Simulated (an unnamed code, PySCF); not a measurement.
Reaction R1 + R2 → P1, each structure at its B3LYP-D3(BJ)/def2-SVP stationary point, reached from a drawn start; harmonic modes at that level show minima.
R1, F6OSi2 (SMILES F[Si](F)(F)O[Si](F)(F)F) (charge 0, multiplicity 1):
```xyz
9

F      2.37753    -0.12299    -1.05940
Si     1.54166     0.31991     0.22229
F      2.28709    -0.19965     1.52947
F      1.46847     1.91184     0.26330
O      0.04873    -0.30898     0.16113
Si    -1.53214    -0.38031    -0.19078
F     -1.84384     0.46799    -1.50399
F     -2.39079     0.20670     1.01574
F     -1.95670    -1.89462    -0.43764
```
P1, F7OSi2 (SMILES F[Si](F)(F)O[Si](F)(F)F.[F]) (charge 0, multiplicity 2):
```xyz
10

F      2.088    -0.414    -1.113
Si     1.191     0.014     0.128
F      1.829    -0.544     1.473
F      1.106     1.615     0.200
O     -0.309    -0.578    -0.052
Si    -1.920    -0.503    -0.225
F     -2.296     0.338    -1.525
F     -2.580     0.196     1.046
F     -2.506    -1.976    -0.371
F      3.398     1.852     0.441
```
R2: F atom, charge 0, multiplicity 2.

P less R. No zero-point or thermal terms; singlets are restricted closed shells; open shells are unrestricted; no spin–orbit coupling. One arrangement of each flexible species, with no search for the lowest. No counterpoise correction.

Correlated levels freeze the cores.

Run with the unnamed code; PySCF for M06-2X. All values are computed, each at the level named.

```tsv
level	reaction energy (kcal/mol)
HF/aug-cc-pV(D+d)Z	2.20
HF/aug-cc-pV(Q+d)Z	3.15
SVWN5/def2-TZVPPD	-7.80
PBE/def2-TZVPPD	-2.71
B3LYP/def2-TZVPPD	0.18
M06-2X/def2-TZVPPD	-0.94
wB97X-V/def2-TZVPPD	-0.36
MP2/aug-cc-pV(T+d)Z	(withheld)
SCS-MP2/aug-cc-pV(T+d)Z	(withheld)
```

### Question
Fill in the missing entries.

### Answer

- MP2/aug-cc-pV(T+d)Z, reaction energy (kcal/mol): 0.65
- SCS-MP2/aug-cc-pV(T+d)Z, reaction energy (kcal/mol): 1.05
